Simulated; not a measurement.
Starting geometry of a relaxation: C3H12Si2 (intended: SMILES CC(C)([SiH3])[SiH3]), positions of C1 and Si4 exchanged.

```xyz
17

C     -1.5116     0.9840    -0.1252
C     -0.0011    -0.1306     0.0052
C      0.0632    -1.0562    -1.2164
Si    -0.0796    -0.9559     1.2958
Si     1.5275     0.9661     0.0482
H     -0.9849    -1.6008     1.2922
H     -0.1265    -0.2923     2.1866
H      0.8126    -1.6114     1.3948
H      0.1203    -0.4657    -2.1567
H     -0.8396    -1.7029    -1.2640
H      0.9579    -1.7135    -1.1614
H     -2.7278     0.1585    -0.1614
H     -1.5654     1.8804     1.0394
H     -1.4292     1.7847    -1.3560
H      1.4590     1.8625     1.2120
H      2.7301     0.1262     0.1501
H      1.5952     1.7668    -1.1834
```
Charge 0, spin multiplicity 1.

Method: PBE0/def2-TZVP, restricted.

After 8 energy evaluations the energy has fallen by 320.2 kcal/mol and it is the intended molecule with like atoms exchanged. Against the start: Newly counted as bonds: C1–C2 (1.88 → 1.54 Å), C1–H12 (1.47 → 1.10 Å), C1–H13 (1.47 → 1.09 Å), C1–H14 (1.47 → 1.10 Å). The end point (C2v): minimum.

Final geometry:
Bonds (Å): C1–C2 1.536, C1–H12 1.096, C1–H13 1.094, C1–H14 1.096, C2–C3 1.536, C2–Si4 1.885, C2–Si5 1.885, C3–H9 1.096, C3–H10 1.096, C3–H11 1.094, Si4–H6 1.491, Si4–H7 1.489, Si4–H8 1.489, Si5–H15 1.489, Si5–H16 1.489, Si5–H17 1.491; angles (°): C2–C1–H12 111.0, C2–C1–H13 112.4, C2–C1–H14 111.0, H12–C1–H13 107.5, H12–C1–H14 107.1, H13–C1–H14 107.5, C1–C2–C3 110.3, C1–C2–Si4 109.2, C1–C2–Si5 109.2, C3–C2–Si4 109.2, C3–C2–Si5 109.2, Si4–C2–Si5 109.8, C2–C3–H9 111.0, C2–C3–H10 111.0, C2–C3–H11 112.4, H9–C3–H10 107.1, H9–C3–H11 107.5, H10–C3–H11 107.5, C2–Si4–H6 109.1, C2–Si4–H7 111.0, C2–Si4–H8 110.9, H6–Si4–H7 108.5, H6–Si4–H8 108.5, H7–Si4–H8 108.7, C2–Si5–H15 111.0, C2–Si5–H16 111.0, C2–Si5–H17 109.1, H15–Si5–H16 108.7, H15–Si5–H17 108.5, H16–Si5–H17 108.5.

Another start of this set ends 27.2 kcal/mol lower at this level (C[Si](C)(C)[SiH3]; C3v). Bonds are judged by distance (1.2 times the sum of covalent radii, 1.32 for bridging hydrogen, 1.5 where pieces are held stiffly; atoms across a flat four-ring of two O, N, S or halogen bridges, and doubly bridged s-block atoms, are not joined).
